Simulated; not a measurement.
Br+, configuration [Ar] 3d10 4s2 4p4. Method: scalar-relativistic Kohn-Sham, r2SCAN, spin-unpolarised, spherical densities, finite nucleus; meta-GGA in the generalised Kohn-Sham scheme; Fermi nuclear charge, rms radius 4.1629 fm; computed with a radial shooting solver on a logarithmic mesh with Libxc functionals.

Unscreened Slater integrals over Kohn-Sham orbitals (hartree).

\begin{tabular}{lr}
integral & value \\ \hline
F0(4p,4p) & 0.46252 \\
F2(4p,4p) & 0.24201 \\
F0(4p,4s) & 0.49949 \\
G1(4p,4s) & 0.33141 \\
F0(4p,3d) & 0.60350 \\
F2(4p,3d) & 0.12160 \\
G1(4p,3d) & 0.040439 \\
G3(4p,3d) & 0.036984 \\
F0(4p,3p) & 0.60568 \\
F2(4p,3p) & 0.11519 \\
G0(4p,3p) & 0.027798 \\
G2(4p,3p) & 0.032200 \\
F0(4s,4s) & 0.54830 \\
F0(4s,3d) & 0.70061 \\
G2(4s,3d) & 0.058948 \\
F0(4s,3p) & 0.70388 \\
G1(4s,3p) & 0.045802 \\
F0(3d,3d) & 1.5575 \\
F2(3d,3d) & 0.74524 \\
F4(3d,3d) & 0.46878 \\
F0(3d,3p) & 1.5722 \\
F2(3d,3p) & 0.75547 \\
G1(3d,3p) & 0.91311 \\
G3(3d,3p) & 0.56651 \\
F0(3p,3p) & 1.6026 \\
F2(3p,3p) & 0.80453 \\
\end{tabular}

Derived for the open shells (J is the average intra-shell exchange parameter used in DFT+U). 4p: J = F2/5 = 0.04840 hartree; in LS coupling 1D lies 6 F2/25 = 0.05808 hartree above 3P.

The calculation behind this needed 0.09 s (wall time) on one thread (processor not recorded).
